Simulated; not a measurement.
Reactions of `O[SiH2][SiH](F)Cl`.

Program: an electronic-structure code. Geometries: PBE0-D4/def2-TZVP. ΔE: electronic, gas phase. CCSD(T)/CBS adds triple-zeta CCSD(T) − MP2 to the extrapolated MP2 energy (def2 sets, frozen cores). This one scheme is used for every species. DFT in def2-TZVPP. For Ge outer-core shells are correlated without core-valence functions, which leaves a few kJ/mol of doubt a bond. Scalar relativity is left out up to krypton. Each species was taken in one conformer, which may not be the lowest.

```csv
reaction,ωB97M-V (kJ/mol)
`O[SiH2][SiH](F)Cl` + `S[SiH2]Cl` → `O[SiH2]S[SiH2]Cl` + `F[SiH2]Cl`,-94
`O[SiH2][SiH](F)Cl` + `O[SiH2]F` → `O[SiH2]O[SiH2]F` + `F[SiH2]Cl`,-143
`O[SiH2][SiH](F)Cl` + `F[Si](S)(Cl)Cl` → `O[SiH2]S[Si](F)(Cl)Cl` + `F[SiH2]Cl`,-96
`O[SiH2][SiH](F)Cl` + `[NH2][GeH3]` → `F[SiH](Cl)[NH][GeH3]` + `O[SiH3]`,-105
`O[SiH2][SiH](F)Cl` + `N[SiH](O)F` → `O[SiH2]N[SiH](O)F` + `F[SiH2]Cl`,-91
`O[SiH2][SiH](F)Cl` + `F[SiH2]Cl` → `F[Si@@H](Cl)[Si@@H](F)Cl` + `O[SiH3]`,7
`O[SiH2][SiH](F)Cl` + `Cl[SiH2]Cl` → `O[SiH2][SiH](Cl)Cl` + `F[SiH2]Cl`,-7
`O[SiH2][SiH](F)Cl` + `[NH2][ZnH]` → `O[SiH2][NH][ZnH]` + `F[SiH2]Cl`,-107
```

Task: Give the CCSD(T)/CBS values in the same order. (Estimate.)

Result: Computed: -92, -143, -93, -103, -89, 7, -8, -106 kJ/mol.

Largest T1 diagnostic: 0.016, for `[NH2][ZnH]`.

Wall times of runs on species here (5 to 12 atoms): PBE0-D4/def2-TZVPP single point (18 runs), 1 to 14 s each on 2 to 4 threads, plus one NVIDIA H100 GPU for 2 of the runs; PBE0-D4/def2-TZVP vibrational analysis (11 runs), 21 s to 2.7 min each on 2 to 4 threads. They ran on various AMD EPYC and Arm Neoverse processors (where recorded). Some hosts and some GPUs were shared with other jobs. The program was a development build.
